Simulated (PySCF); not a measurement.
AtCl: energy against distance

Set-up: basis At cc-pVTZ-PP with ECP60, Cl cc-pV(T+d)Z; scalar-relativistic core potentials; PySCF 2.14. Energies in eV from At + Cl in their ground configurations at the same level. State: ¹Σ⁺ (singlet), closed shell.

All columns are PBE0. A positive dipole means At(−)Cl(+).

```json
{"R (Å)": "2.081", "E (eV)": "-0.970", "μ (D)": "-0.83", "Mulliken charge on At (basis-dependent)": "0.19", "HOMO (eV)": "-6.95", "LUMO (eV)": "-1.55", "Mayer bond order": "1.13", "⟨S²⟩": "0.00"}
{"R (Å)": "2.178", "E (eV)": "-1.744", "μ (D)": "-1.14", "Mulliken charge on At (basis-dependent)": "0.22", "HOMO (eV)": "-7.14", "LUMO (eV)": "-2.20", "Mayer bond order": "1.09", "⟨S²⟩": "0.00"}
{"R (Å)": "2.275", "E (eV)": "-2.152", "μ (D)": "-1.44", "Mulliken charge on At (basis-dependent)": "0.24", "HOMO (eV)": "-7.32", "LUMO (eV)": "-2.81", "Mayer bond order": "1.05", "⟨S²⟩": "0.00"}
{"R (Å)": "2.347", "E (eV)": "-2.288", "μ (D)": "-1.64", "Mulliken charge on At (basis-dependent)": "0.24", "HOMO (eV)": "-7.44", "LUMO (eV)": "-3.23", "Mayer bond order": "1.04", "⟨S²⟩": "0.00"}
{"R (Å)": "2.420", "E (eV)": "-2.320", "μ (D)": "-1.83", "Mulliken charge on At (basis-dependent)": "0.25", "HOMO (eV)": "-7.56", "LUMO (eV)": "-3.63", "Mayer bond order": "1.02", "⟨S²⟩": "0.00"}
{"R (Å)": "2.493", "E (eV)": "-2.275", "μ (D)": "-2.00", "Mulliken charge on At (basis-dependent)": "0.25", "HOMO (eV)": "-7.66", "LUMO (eV)": "-3.99", "Mayer bond order": "1.01", "⟨S²⟩": "0.00"}
{"R (Å)": "2.589", "E (eV)": "-2.132", "μ (D)": "-2.22", "Mulliken charge on At (basis-dependent)": "0.25", "HOMO (eV)": "-7.79", "LUMO (eV)": "-4.43", "Mayer bond order": "1.00", "⟨S²⟩": "0.00"}
{"R (Å)": "2.710", "E (eV)": "-1.870", "μ (D)": "-2.47", "Mulliken charge on At (basis-dependent)": "0.24", "HOMO (eV)": "-7.92", "LUMO (eV)": "-4.91", "Mayer bond order": "0.99", "⟨S²⟩": "0.00"}
{"R (Å)": "2.856", "E (eV)": "-1.495", "μ (D)": "-2.72", "Mulliken charge on At (basis-dependent)": "0.23", "HOMO (eV)": "-8.06", "LUMO (eV)": "-5.40", "Mayer bond order": "0.98", "⟨S²⟩": "0.00"}
{"R (Å)": "3.049", "E (eV)": "-0.976", "μ (D)": "-3.01", "Mulliken charge on At (basis-dependent)": "0.23", "HOMO (eV)": "-8.21", "LUMO (eV)": "-5.93", "Mayer bond order": "0.97", "⟨S²⟩": "0.00"}
```

A fit through these points gives, at Re = 2.410 Å, μ = -1.80 D and dμ/dR = -2.54 D/Å; the reduced mass is 29.98 u.

Task: How strong is the fundamental in the double-harmonic approximation, I = 42.26·(dμ/dR)²/μred km/mol?

Result: I = 42.26·(-2.54)²/29.98 = 9.09 km/mol at PBE0.

Spin–orbit coupling is left out, which matters for elements this heavy, above all for dissociation energies.
